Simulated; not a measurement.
Reaction (isomerisation): `O[SiH]1C[SiH2]O1` → `O=C([SiH3])O[SiH3]`

Computed with an electronic-structure code on PBE0-D4/def2-TZVP structures; ΔE is electronic, products minus reactants. CCSD(T)/CBS is the MP2 limit (def2-TZVPP, def2-QZVPP) plus CCSD(T) − MP2 in def2-TZVPP, frozen cores. Functionals use def2-TZVPP. B3LYP here is the variant with VWN-RPA as its local correlation; programs differ in this. One conformer a species, not always the lowest.

```csv
species,B3LYP energy (Eh)
`O[SiH]1C[SiH2]O1`,-771.43508
`O=C([SiH3])O[SiH3]`,-771.32584
```

Question: Work out ΔE.

Answer: ΔE = (-771.32584) − (-771.43508) = 0.10924 Eh = +68.5 kcal/mol. CCSD(T)/CBS gives +77.4 kcal/mol.

Largest T1 diagnostic among the species: 0.016.

From PBE to PBE0 (25 % exact exchange), in def2-TZVPP and without D4, ΔE moves by +6.0 kcal/mol. The D4 term adds +1.0 kcal/mol with B3LYP and +0.5 kcal/mol with PBE0; it sums over pairs of atoms, weighted by their polarisabilities, and B3LYP, whose exchange is more repulsive, gets the larger term. In def2-TZVPP, CCSD(T) changes the Hartree–Fock value by +4.4 kcal/mol (the triples alone add −1.1 kcal/mol) and MP2 changes it by +9.6 kcal/mol.

Wall-clock times of runs on species here (11 atoms): PBE0-D4/def2-TZVPP single point (2 runs), 2.5 to 3.4 s each; CCSD(T)/def2-TZVPP single point (2 runs), 2 to 2.7 min each. They ran on 4 threads of Arm Neoverse V1 or Arm Neoverse V2. The hosts were shared, so the times are rough. The program was a development build.
